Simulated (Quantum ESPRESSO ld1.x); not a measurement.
Input file for ld1.x (Quantum ESPRESSO 7.5):

```
 &input
    atom='Cf',
    iswitch=1,
    rel=1,
    dft='REVPBE',
    config='[Hg] 5f3 6p1 7s0 6d0',
    verbosity='high',
    prefix='ld1',
    max_out_wfc=37,
    file_charge='ld1.rho',
 /
```

Output:

```
     Program LD1 v.7.5 starts

     --------------------------- All-electron run ----------------------------

     scalar relativistic calculation

     atomic number is 98.00
     dft =REVPBE   lsd =0 sic =0 latt =0  beta=0.20 tr2=1.0E-14
     Exchange-correlation= REVPBE
                           (   1   4   4   4   0   0   0)
     mesh =2149 r(mesh) =  99.38811 a.u. xmin = -8.00 dx = 0.00800
     1 Ry =  13.60569312 eV, c = 137.03599908

     n l     nl                  e(Ry)          e(Ha)          e(eV)
     1 0     1S 1( 2.00)  -10003.419443214   -5001.709721607-136103.4551250
     2 0     2S 1( 2.00)   -1932.769874025    -966.384937013 -26296.6737834
     2 1     2P 1( 6.00)   -1567.745895113    -783.872947556 -21330.2695437
     3 0     3S 1( 2.00)    -512.164543466    -256.082271733  -6968.3536069
     3 1     3P 1( 6.00)    -412.437692586    -206.218846293  -5611.5006777
     4 0     4S 1( 2.00)    -149.332949813     -74.666474907  -2031.7782883
     4 1     4P 1( 6.00)    -116.852504015     -58.426252008  -1589.8593103
     3 2     3D 1(10.00)    -334.983928947    -167.491964474  -4557.6885384
     5 0     5S 1( 2.00)     -48.445878804     -24.222939402   -659.1397601
     5 1     5P 1( 6.00)     -37.940774839     -18.970387419   -516.2105393
     4 2     4D 1(10.00)     -87.343364194     -43.671682097  -1188.3670096
     6 0     6S 1( 2.00)     -20.452610369     -10.226305184   -278.2719402
     5 2     5D 1(10.00)     -27.643986900     -13.821993450   -376.1156025
     4 3     4F 1(14.00)     -57.166071744     -28.583035872   -777.7840292
     5 3     5F 1( 3.00)     -17.683529877      -8.841764939   -240.5966808
     6 1     6P 1( 1.00)     -16.968725947      -8.484362974   -230.8712779
     7 0     7S 1( 0.00)     -11.440428039      -5.720214019   -155.6549531
     6 2     6D 1( 0.00)     -13.342540428      -6.671270214   -181.5345105

     final scf error:  5.2E-15 reached in  35 iterations

     Etot =  -65782.254068 Ry,  -32891.127034 Ha, -895013.161795 eV

     Ekin =   79935.300508 Ry,   39967.650254 Ha, 1087575.168408 eV
     Encl = -167265.867971 Ry,  -83632.933986 Ha,-2275768.069571 eV
     Eh   =   22589.431063 Ry,   11294.715531 Ha,  307344.866865 eV
     Exc  =   -1041.117668 Ry,    -520.558834 Ha,  -14165.127496 eV

     normalization and overlap integrals

     s(1S/1S) =  1.000000  <r> =   0.0124  <r2> =    0.0002  r(max) =   0.0072
     s(1S/2S) = -0.063828
     s(1S/3S) = -0.027736
     s(1S/4S) = -0.014219
     s(1S/5S) = -0.007404
     s(1S/6S) = -0.003957
     s(1S/7S) = -0.002492
     s(2S/2S) =  1.000000  <r> =   0.0519  <r2> =    0.0032  r(max) =   0.0438
     s(2S/3S) = -0.018523
     s(2S/4S) = -0.009018
     s(2S/5S) = -0.004636
     s(2S/6S) = -0.002469
     s(2S/7S) = -0.001554
     s(2P/2P) =  1.000000  <r> =   0.0494  <r2> =    0.0030  r(max) =   0.0382
     s(2P/3P) = -0.013626
     s(2P/4P) = -0.006349
     s(2P/5P) = -0.003161
     s(2P/6P) = -0.001678
     s(3S/3S) =  1.000000  <r> =   0.1341  <r2> =    0.0206  r(max) =   0.1238
     s(3S/4S) = -0.006751
     s(3S/5S) = -0.003325
     s(3S/6S) = -0.001753
     s(3S/7S) = -0.001099
     s(3P/3P) =  1.000000  <r> =   0.1400  <r2> =    0.0228  r(max) =   0.1289
     s(3P/4P) = -0.005455
     s(3P/5P) = -0.002601
     s(3P/6P) = -0.001367
     s(4S/4S) =  1.000000  <r> =   0.2884  <r2> =    0.0938  r(max) =   0.2756
     s(4S/5S) = -0.002472
     s(4S/6S) = -0.001262
     s(4S/7S) = -0.000785
     s(4P/4P) =  1.000000  <r> =   0.3137  <r2> =    0.1117  r(max) =   0.2985
     s(4P/5P) = -0.001985
     s(4P/6P) = -0.001012
     s(3D/3D) =  1.000000  <r> =   0.1278  <r2> =    0.0191  r(max) =   0.1055
     s(3D/4D) = -0.004008
     s(3D/5D) = -0.001751
     s(3D/6D) = -0.000915
     s(5S/5S) =  1.000000  <r> =   0.5840  <r2> =    0.3807  r(max) =   0.5616
     s(5S/6S) = -0.000870
     s(5S/7S) = -0.000525
     s(5P/5P) =  1.000000  <r> =   0.6562  <r2> =    0.4820  r(max) =   0.6232
     s(5P/6P) = -0.000690
     s(4D/4D) =  1.000000  <r> =   0.3242  <r2> =    0.1208  r(max) =   0.3009
     s(4D/5D) = -0.001502
     s(4D/6D) = -0.000761
     s(6S/6S) =  1.000000  <r> =   1.1288  <r2> =    1.4110  r(max) =   1.0997
     s(6S/7S) = -0.000351
     s(5D/5D) =  1.000000  <r> =   0.7414  <r2> =    0.6197  r(max) =   0.6914
     s(5D/6D) = -0.000513
     s(4F/4F) =  1.000000  <r> =   0.3146  <r2> =    0.1150  r(max) =   0.2564
     s(4F/5F) = -0.000947
     s(5F/5F) =  1.000000  <r> =   0.8914  <r2> =    0.9075  r(max) =   0.7985
     s(6P/6P) =  1.000000  <r> =   1.2812  <r2> =    1.8195  r(max) =   1.2499
     s(7S/7S) =  1.000000  <r> =   1.9239  <r2> =    4.0901  r(max) =   1.9563
     s(6D/6D) =  1.000000  <r> =   1.4893  <r2> =    2.4668  r(max) =   1.4550

     ------------------------ End of All-electron run ------------------------
```

Run on one thread of a shared host, so times are rough (Intel(R) Xeon(R) Processor @ 2.60GHz): 0.8 s of CPU time, 0.84 s wall, 35 iterations on 2149 mesh points.
